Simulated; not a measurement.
A made-up structure of CH₃SSi₂ (charge -1), singlet:

```xyz
7
angstrom
S -0.8042 -2.4141 0.5166
C -0.1753 -0.7833 0.5124
Si 1.1312 0.6257 0.6376
Si -0.4002 0.6022 -0.2416
H 2.1012 0.3175 -0.3315
H -1.0408 1.4726 0.5553
H -0.8119 0.1795 -1.6488
```

It is relaxed with PBE-D4/def2-SVPD and then PBE0-D4/def2-TZVPD. Atoms count as bonded within 1.22 times the sum of their covalent radii (H–H: 0.88 Å). The end point is not checked to be a true minimum.

Task: Does its bonding change? (Judge from chemistry; the calculation decides.)

Result: By the calculation: No: no bond forms or breaks.

Where it ends: The first stage lowers the energy by 5.92 eV in 10 steps. It ends as CH₃SSi₂ ([S][C]1[SiH][SiH2]1), total charge -1:
S1  (-0.460, -2.407, 0.560)
C2  (-0.005, -0.820, 0.519)
Si3  (1.369, 0.385, 0.681)
Si4  (-0.659, 0.731, -0.305)
H5  (2.565, -0.079, -0.132)
H6  (-1.573, 1.731, 0.341)
H7  (-1.237, 0.459, -1.664)
(Å)

Labels in which every atom is bracketed show which atoms are joined, not bond orders.

For scale, one of the runs: PBE0-D4/def2-TZVPD relaxation, 196 basis functions, launched by `dft run in.yaml --threads 2 --pin off --events-out ev --progress --plain --max-ram 4352MiB`. Hardware: 2 CPU threads of an Arm Neoverse V1, shared host. Wall time about 77 s.
